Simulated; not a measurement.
U84+, 8 electrons, occupied as [He] 2s2 2p4. All-electron calculation, Dirac Kohn-Sham, PBE, spin-unpolarised, spherical densities, finite nucleus; open shells fill j = l - 1/2 first; Fermi nuclear charge, rms radius 5.8571 fm. Program: a radial shooting solver on a logarithmic mesh with Libxc functionals.

Normalised radial functions P(r) = r R(r) (large component), r in bohr:

```
   r/bohr * 1s1/2, o 2p1/2 (the largest magnitude, 7, reaches the edge; | marks zero, & curves that meet)
0.0006575 |o               *
0.0007966 |o                 *
0.0009576 |o                    *
 0.001151 | o                     *
 0.001395 | o                         *
 0.001676 |  o                           *
 0.002015 |  o                              *
 0.002422 |   o                                 *
 0.002935 |   o                                     *
 0.003528 |    o                                       *
  0.00424 |      o                                         *
 0.005138 |       o                                           *
 0.006176 |         o                                           *
 0.007423 |           o                                          *
 0.008995 |             o                                        *
  0.01081 |                o                                   *
    0.013 |                   o                             *
  0.01562 |                       o                    *
  0.01893 |                          o           *
  0.02275 |                             o*
  0.02735 |                       *        o
  0.03314 |               *                 o
  0.03983 |         *                       o
  0.04788 |     *                        o
  0.05801 |  *                       o
  0.06973 |*                   o
  0.08382 *              o
   0.1007 *        o
   0.1221 *    o
   0.1467 * o
   0.1764 *o
```

1s1/2: eigenvalue -125439 eV, 0 radial nodes, <r> = 0.0136 bohr, 90 % of the charge inside 0.0252 bohr. 2p1/2: eigenvalue -30001 eV, 0 radial nodes, <r> = 0.0446 bohr, 90 % of the charge inside 0.0753 bohr.

Time and hardware: the run behind this took 0.04 s (wall time) on one thread (processor not recorded).
